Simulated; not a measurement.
The numbers below are computed, except where a source is named.
Valence configurations of the protactinium ion Pa+ (all share [Rn]). Code: a radial shooting solver on a logarithmic mesh with Libxc functionals. Model: Dirac Kohn-Sham, PBE, spin-unpolarised, spherical densities, finite nucleus; open shells are shared between the two j in proportion to 2j + 1; Fermi nuclear charge, rms radius 5.6995 fm. Order these by energy: 5f2 6d0.5 7s1 7p0.5; 5f2 7p2; 5f2.5 7s1.5; 5f2 6d1 7s1; 5f1.5 6d0.5 7s2; 5f1 6d1 7s2; 5f2 7s2; 5f2 7s1 7p1; 5f3 7s1; 5f2 7s1.5 7p0.5.

Answer. From the lowest, in eV above it: 5f2 7s2 0.000; 5f2.5 7s1.5 0.526; 5f1.5 6d0.5 7s2 0.621; 5f2 6d1 7s1 1.200; 5f3 7s1 1.690; 5f1 6d1 7s2 1.751; 5f2 7s1.5 7p0.5 1.979; 5f2 6d0.5 7s1 7p0.5 2.503; 5f2 7s1 7p1 3.980; 5f2 7p2 8.030. NIST lists [Rn] 5f2 7s2 as the ground configuration; this level of theory agrees among the configurations tried. The energies are those of spherical spin-averaged densities, not of single terms.

Timing: 10 timed runs behind this needed 0.26 to 0.32 s of wall time each (median 0.29 s), on one thread (processor not recorded).
